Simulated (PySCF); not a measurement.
## Ionisation energy of Ac⁵¹⁺ by level of theory

Ac⁵¹⁺ [Kr] 4d2 (3F) → Ac⁵²⁺ [Kr] 4d1 (2D), as a difference of total energies. Computed with PySCF 2.14 in an uncontracted even-tempered set (18 s from 6.9 bohr⁻², ratio 2.5; 14 p from 9 bohr⁻², ratio 2.5; 8 d from 9 bohr⁻², ratio 2.5; 4 f from 36 bohr⁻², ratio 2.7; 3 g from 55 bohr⁻², ratio 2.7), with the spin-free X2C one-electron Hamiltonian (Gaussian nucleus). Correlated levels: outer shells: [Ar] 3d10 frozen; virtual orbitals above 40 to 60 times the deepest correlated orbital energy dropped. The calculations carry no spin-orbit coupling.

```tsv
method	ionisation energy (eV)
UHF	2882.2
LDA	2883.6
PBE	2884.0
PBE0	2884.0
r2SCAN	2883.9
MP2 (outer shells)	2881.9
SCS-MP2 (outer shells)	2882.0
```

Spin-orbit coupling is strong in these open shells (close to jj coupling). The scalar numbers leave it out and a first-order estimate fails, so it can dominate the gap to the real levels.

Breit and QED terms and the two-electron picture change are absent.

For comparison: 2908 ± 4 eV (theoretical estimate listed by NIST; NIST Atomic Spectra Database, ionization energies).
